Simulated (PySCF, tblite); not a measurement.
Isomers of C4H8SSi, one GFN2-xTB conformer each. Single-point energies are computed at PBE0/pcSseg-1 (PySCF, gas phase, no added dispersion term), electronic only.

```
        SMILES  GFN2-xTB relative energy (kJ/mol)
[SiH3]SC1=CCC1                                0.0
  C#C[SiH2]CSC                              192.4
  CC#CCS[SiH3]                               35.8
  C#C[SiH2]SCC                               85.3
```

Conformers: `[SiH3:1][S:2][C:3]1=[CH:4][CH2:5][CH2:6]1` with Si1–S2–C3–C4 0°; `[CH:1]#[C:2][SiH2:3][CH2:4][S:5][CH3:6]` with C2–Si3–C4–S5 180°, Si3–C4–S5–C6 180°; `[CH3:1][C:2]#[C:3][CH2:4][S:5][SiH3:6]` with C3–C4–S5–Si6 64°; `[CH:1]#[C:2][SiH2:3][S:4][CH2:5][CH3:6]` with C2–Si3–S4–C5 46°, Si3–S4–C5–C6 74°.

Problem. What does PBE0/pcSseg-1 give for the same structures?

Solution. 
```csv
SMILES,PBE0/pcSseg-1 E (Eh),PBE0/pcSseg-1 (kJ/mol),GFN2-xTB (kJ/mol),point group
[SiH3]SC1=CCC1,-844.38145,0.0,0.0,Cs
C#C[SiH2]SCC,-844.37827,8.3,85.3,C1
CC#CCS[SiH3],-844.36605,40.4,35.8,C1
C#C[SiH2]CSC,-844.35135,79.0,192.4,Cs
```

Both levels put the same isomer lowest; measured from each level's own lowest isomer, the values differ by up to 113.4 kJ/mol (C#C[SiH2]CSC: 192.4 against 79.0). As drawn, the lowest has a four-membered ring and a C=C bond outside aromatic rings, which the highest lacks; the highest has a C≡C bond and an Si–C bond, which the lowest lacks. Neighbours about 10 kJ/mol apart or less ([SiH3]SC1=CCC1 and C#C[SiH2]SCC) can change places with a better method, another conformer or zero-point energy.

Problem. Which frontier levels, dipoles and rotational constants go with these structures?

Solution. 
```json
{"SMILES": "[SiH3]SC1=CCC1", "HOMO (eV, PBE0/pcSseg-1)": "-6.33", "LUMO (eV)": "0.15", "dipole (D)": "1.32", "A, B, C (MHz)": "5515, 1368, 1126"}
{"SMILES": "C#C[SiH2]SCC", "HOMO (eV, PBE0/pcSseg-1)": "-6.87", "LUMO (eV)": "-0.51", "dipole (D)": "1.99", "A, B, C (MHz)": "2932, 1600, 1270"}
{"SMILES": "CC#CCS[SiH3]", "HOMO (eV, PBE0/pcSseg-1)": "-6.84", "LUMO (eV)": "0.22", "dipole (D)": "2.07", "A, B, C (MHz)": "3672, 1190, 976.1"}
{"SMILES": "C#C[SiH2]CSC", "HOMO (eV, PBE0/pcSseg-1)": "-6.38", "LUMO (eV)": "-0.12", "dipole (D)": "1.90", "A, B, C (MHz)": "7155, 886.9, 804.6"}
```

Problem. What happens when harmonic zero-point energies from GFN2-xTB frequencies are added?

Solution. 
```tsv
SMILES	ZPE (kJ/mol)	electronic (kJ/mol)	with ZPE (kJ/mol)
[SiH3]SC1=CCC1	266.9	0.0	0.0
C#C[SiH2]SCC	266.9	8.3	8.4
CC#CCS[SiH3]	260.1	40.4	33.7
C#C[SiH2]CSC	260.4	79.0	72.6
```

The zero-point energies span 6.8 kJ/mol. The order is unchanged.

Problem. As an exercise, what shares would exp(−E/RT) give at 2000 K from these electronic energies alone (no entropy, no degeneracies)?

Solution. RT = 16.629 kJ/mol: [SiH3]SC1=CCC1 58.7 %, C#C[SiH2]SCC 35.6 %, CC#CCS[SiH3] 5.2 %, C#C[SiH2]CSC 0.5 %.

Wall times with 14 atoms in the input, where recorded: PBE0/pcSseg-1 NMR shielding in PySCF (4 runs), 18 to 52 s each. They ran on one thread of Arm Neoverse N1 or Intel Xeon Platinum 8488C (where recorded). Each time covers all that its run computed. Some hosts were shared with other jobs.
